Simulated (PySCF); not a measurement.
Mean polarisability (bohr³) of eight boron compounds: PBE beside r2SCAN, computed with PySCF for isolated molecules in the bases named; differences from unrounded values. The eight are the first of their class met in an unordered collection, after screening for sound electronic states; none was chosen by its value. Each molecule has one DFT geometry for both levels.

```json
[
 {"molecule": "BH2N, SMILES B=N", "basis": "def2-TZVPD", "r2SCAN": "23.0"},
 {"molecule": "C₂H₄BN₃, SMILES NB1N=CC=N1", "basis": "def2-TZVP", "r2SCAN": "55.9"},
 {"molecule": "C3H6BFO, SMILES C=CB(F)CO", "basis": "def2-TZVP", "r2SCAN": "55.1"},
 {"molecule": "C3H8BNO, SMILES CNB1COC1", "basis": "def2-TZVP", "r2SCAN": "61.9"},
 {"molecule": "prop-2-enylboronamidic acid (C3H8BNO), SMILES C=CCB(N)O", "basis": "def2-TZVP", "r2SCAN": "63.6"},
 {"molecule": "C3H7BO2, SMILES CB1OC[C@H]1O", "basis": "def2-TZVP", "r2SCAN": "55.6"},
 {"molecule": "C3H6BNO, SMILES C#CB(N)OC", "basis": "def2-TZVP", "r2SCAN": "59.8"},
 {"molecule": "C₂H₇BO₃, SMILES OCB(O)CO", "basis": "def2-TZVP", "r2SCAN": "50.9"}
]
```

### Question
Estimate the PBE values and say how PBE differs from r2SCAN over the set. (Estimate from the structure and the level; the computed values follow.)

### Answer

```
molecule                                                  PBE  difference
-------------------------------------------------------  ----  ----------
BH2N, SMILES B=N                                         23.6         0.6
C₂H₄BN₃, SMILES NB1N=CC=N1                               57.2         1.3
C3H6BFO, SMILES C=CB(F)CO                                56.5         1.4
C3H8BNO, SMILES CNB1COC1                                 63.6         1.7
prop-2-enylboronamidic acid (C3H8BNO), SMILES C=CCB(N)O  65.1         1.6
C3H7BO2, SMILES CB1OC[C@H]1O                             57.2         1.6
C3H6BNO, SMILES C#CB(N)OC                                61.5         1.7
C₂H₇BO₃, SMILES OCB(O)CO                                 52.6         1.7
```
PBE lies below r2SCAN in 0 and above it in 8 of the eight; the mean signed difference is 1.4 and the largest 1.7 bohr³.
